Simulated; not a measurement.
The numbers below are computed, except where a source is named.
The californium ion Cf10+, 88 electrons, occupied as [Hg] 5f4 6p4 (not the ground configuration).

Level of theory: scalar-relativistic Kohn-Sham, PBE, spin-polarised, spherical densities, finite nucleus; open shells are filled with parallel spins first (spin-orbit coupling, left out, can overturn this in heavy ions); Fermi nuclear charge, rms radius 5.84 fm (estimated from 0.836 A^(1/3) + 0.57 fm) (a radial shooting solver on a logarithmic mesh with Libxc functionals).

Energy parts (Ry):
| part | energy |
|---|---|
| total | -65773.6220 |
| kinetic | 79520.1102 |
| electron-nucleus | -167391.2498 |
| Hartree | 23143.9582 |
| exchange-correlation | -1046.4407 |

Orbitals (lengths in bohr, moments of r in powers of bohr; r(90%) holds 90 % of the orbital's charge):
orbital  occ.  eigenvalue (Ry)      <r^2>      <r>  r(90%)
1s up       1        -9970.661  0.0002180  0.01240  0.0231
1s down     1        -9970.650  0.0002180  0.01240  0.0231
2s up       1        -1921.294   0.003227  0.05199  0.0815
2s down     1        -1921.287   0.003227  0.05199  0.0815
2p up       3        -1561.168   0.002992  0.04936  0.0809
2p down     3        -1561.157   0.002992  0.04936  0.0809
3s up       1        -504.3516    0.02069   0.1343   0.198
3s down     1        -504.2909    0.02069   0.1343   0.198
3p up       3        -405.8160    0.02278   0.1400   0.210
3p down     3        -405.7514    0.02278   0.1400   0.210
3d up       5        -328.3436    0.01909   0.1278   0.198
3d down     5        -328.2915    0.01908   0.1278   0.198
4s up       1        -142.4282    0.09411   0.2888   0.413
4s down     1        -142.3842    0.09412   0.2889   0.413
4p up       3        -110.2934     0.1118   0.3138   0.452
4p down     3        -110.2547     0.1118   0.3138   0.452
4d up       5        -80.79359     0.1210   0.3244   0.479
4d down     5        -80.75028     0.1209   0.3244   0.478
4f up       7        -50.61838     0.1155   0.3151   0.484
4f down     7        -50.55529     0.1153   0.3150   0.484
5s up       1        -42.07379     0.3848   0.5870   0.826
5s down     1        -41.88145     0.3834   0.5859   0.824
5p up       3        -31.75060     0.4892   0.6608   0.936
5p down     3        -31.51479     0.4869   0.6592   0.933
5d up       5        -21.58441     0.6408   0.7532    1.09
5d down     5        -21.30722     0.6364   0.7505    1.08
5f up       4        -11.92007      1.017   0.9405    1.41
5f down     0        -11.59695      1.014   0.9379    1.40
6s up       1        -15.12909      1.532    1.176    1.64
6s down     1        -14.77626      1.540    1.179    1.64
6p up       3        -12.00551      2.035    1.355    1.89
6p down     1        -11.68151      2.068    1.365    1.91

The highest occupied level is 6p down at -158.94 eV. The spin density at the nucleus is -69.11 e/bohr^3 (1s -7.81, 2s -0.55, 3s -20.97, 4s 23.82, 5s -76.72, 6s 13.11). The electron density at the nucleus is 1.149e+07 e/bohr^3 (large components only).

The calculation behind this took 0.41 s (wall time) on one thread (processor not recorded).
